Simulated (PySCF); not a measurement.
C3H6SSi.
Bonds: C1–C2 (triple), C2–Si3, Si3–S4, S4–C5. Hydrogens: H6 on C1; H7, H8 on Si3; H9, H10, H11 on C5.

The same species was optimised twice, with GFN2-xTB and with PBE0-D3(BJ)/def2-SVP (PySCF), and the same property calculations (PySCF, gas phase) were run on both structures.

```csv
coordinate,GFN2-xTB,PBE0-D3(BJ)/def2-SVP,change
Si3–H7 (Å),1.452,1.488,+0.036
Si3–H8 (Å),1.462,1.493,+0.031
C1–H6 (Å),1.053,1.076,+0.023
Si3–S4 (Å),2.154,2.135,-0.019
C1≡C2 (Å),1.203,1.217,+0.014
C5–H10 (Å),1.086,1.099,+0.013
C5–H9 (Å),1.086,1.099,+0.013
C5–H11 (Å),1.085,1.098,+0.013
C2–Si3 (Å),1.849,1.836,-0.013
S4–C5 (Å),1.820,1.822,+0.002
H7–Si3–H8 (°),115.6,110.7,-4.9
S4–Si3–H8 (°),108.4,111.6,+3.2
C2–Si3–S4 (°),107.6,110.5,+2.9
S4–Si3–H7 (°),104.3,106.1,+1.8
C2–Si3–H7 (°),112.2,110.4,-1.8
S4–C5–H10 (°),109.8,111.4,+1.6
C1–C2–Si3 (°),176.5,178.2,+1.7
S4–C5–H9 (°),109.5,111.0,+1.5
C2–Si3–S4–C5 (°),55,58,+3
```

Rotational constants: A = 4862, B = 2024, C = 1591 MHz (GFN2-xTB) against A = 5071, B = 1933, C = 1561 MHz (PBE0-D3(BJ)/def2-SVP). Point groups within 0.08 Å: C1 and C1.

On the GFN2-xTB structure: lowest singlet, TDDFT (eV) 5.04 [PBE0/def2-SVPD]; isotropic polarisability (au) 81.6 [PBE0/def2-SVPD]; HOMO (eV) -6.88 [PBE0/def2-SVPD]; LUMO (eV) -0.60 [PBE0/def2-SVPD]; dipole (D) 1.75 [PBE0/def2-SVPD]; HOMO (eV) -6.89 [PBE0/pcSseg-1]; LUMO (eV) -0.54 [PBE0/pcSseg-1]; dipole (D) 1.87 [PBE0/pcSseg-1]; GIAO shielding of C1 (ppm) 81.6 [PBE0/pcSseg-1]; GIAO shielding of C2 (ppm) 101.9 [PBE0/pcSseg-1]; GIAO shielding of Si3 (ppm) 400.4 [PBE0/pcSseg-1]; GIAO shielding of S4 (ppm) 694.3 [PBE0/pcSseg-1]; GIAO shielding of C5 (ppm) 172.5 [PBE0/pcSseg-1].

Task: What do these properties become on the PBE0-D3(BJ)/def2-SVP structure?

Result: 
```csv
property,level,on GFN2-xTB,on PBE0-D3(BJ)/def2-SVP,change
"lowest singlet, TDDFT (eV)",PBE0/def2-SVPD,5.04,5.15,+0.11
isotropic polarisability (au),PBE0/def2-SVPD,81.6,83.0,+1.4
HOMO (eV),PBE0/def2-SVPD,-6.88,-7.03,-0.15
LUMO (eV),PBE0/def2-SVPD,-0.60,-0.62,-0.02
dipole (D),PBE0/def2-SVPD,1.75,1.80,+0.05
"energy, GFN2-xTB geometry as zero (kcal/mol)",PBE0/def2-SVPD,0.0,-1.8,-1.8
HOMO (eV),PBE0/pcSseg-1,-6.89,-7.05,-0.16
LUMO (eV),PBE0/pcSseg-1,-0.54,-0.56,-0.02
dipole (D),PBE0/pcSseg-1,1.87,1.90,+0.03
"energy, GFN2-xTB geometry as zero (kcal/mol)",PBE0/pcSseg-1,0.0,-1.3,-1.3
GIAO shielding of C1 (ppm),PBE0/pcSseg-1,81.6,78.9,-2.7
GIAO shielding of C2 (ppm),PBE0/pcSseg-1,101.9,100.6,-1.3
GIAO shielding of Si3 (ppm),PBE0/pcSseg-1,400.4,402.2,+1.8
GIAO shielding of S4 (ppm),PBE0/pcSseg-1,694.3,694.6,+0.3
GIAO shielding of C5 (ppm),PBE0/pcSseg-1,172.5,170.2,-2.3
```

The heavy atoms differ by 0.059 Å rms after alignment. Among all bonds Si3–H7 changes most (+0.036 Å). Changes are differences of the printed values. Neither structure is proved a minimum here.

Shape of the structure used: `[CH:1]#[C:2][SiH2:3][S:4][CH3:5]`: C2–Si3–S4–C5 58°.

Wall times with 11 atoms in the input: PBE0/pcSseg-1 NMR shielding (2 runs), 11 to 31 s each; PBE0-D3(BJ)/def2-SVP geometry optimisation, 28 s; TDDFT PBE0/def2-SVPD (2 runs), 33 to 56 s each. They ran on one thread of Intel Xeon at 2.5 GHz (where recorded). The times give a sense of scale, and aren't a controlled comparison. Some hosts were shared with other jobs, which can slow a run.
